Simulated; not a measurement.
Series: bare boron clusters. Gas-phase values, no solvent. Each species was relaxed from one start; no search for lower structures was made at this level. Multiplicities of some members were assumed. Strings in code marks are SMILES.

All values below come from CAM-B3LYP-D3(BJ)/def2-SVPD // PBE0-D3(BJ)/def2-SVP.

```csv
species,LUMO (eV),HOMO–LUMO gap (eV),dipole moment (D)
B9- wheel,–,–,–
B19- (B6 wheel inside B13),–,–,–
B24 double ring,___,3.53,0.00
B36 (hexagon with a central hole),-3.04,3.73,2.12
```

Problem. What belongs in the gaps?

Solution. 
- B24 double ring, LUMO (eV): -3.27
